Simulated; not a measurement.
Reactions of `[AlH2][CH2][SiH3]`.

Gas-phase electronic energies from the program, PBE0-D4/def2-TZVP geometries. CBS: MP2 limit from def2 TZ/QZ plus the TZ coupled-cluster correction, frozen cores. This one scheme is used for every species. For Se outer-core shells are correlated without core-valence functions, which leaves a few kJ/mol of doubt a bond. Scalar relativity is left out up to krypton. One conformer a species, not always the lowest.

(1) Order these by ΔE at CCSD(T)/CBS, lowest first. (An estimate is asked.)
A. `[AlH2][CH2][SiH3]` + `C[SeH]` → `C[Se][AlH2]` + `C[SiH3]`
B. `[AlH2][CH2][SiH3]` + H₂ → `[CH3][AlH2]` + SiH₄
C. `[AlH2][CH2][SiH3]` + H₂O → `[OH][AlH2]` + `C[SiH3]`
D. `[AlH2][CH2][SiH3]` + `N=CO` → `O/C=N/[CH2][AlH2]` + SiH₄
E. `[AlH2][CH2][SiH3]` + `C=N` → `C=NC[SiH3]` + `[AlH3]`
F. `[AlH2][CH2][SiH3]` + `O[SiH2]N[SiH3]` → `O[SiH2]N[SiH2][SiH3]` + `[CH3][AlH2]`

Largest T1 diagnostic: 0.014, for `N=CO`.

Results:

(1) C (-128.5 kJ/mol), A (-115.0 kJ/mol), B (-8.9 kJ/mol), F (+12.1 kJ/mol), E (+79.9 kJ/mol), D (+91.6 kJ/mol).

Wall-clock times of runs on species here: PBE0-D4/def2-TZVP vibrational analysis (13 runs), 0.15 s to 3.3 min each. They ran on 2 to 4 threads of various Arm Neoverse and Intel Xeon processors (where recorded). Some shared hosts; development build.
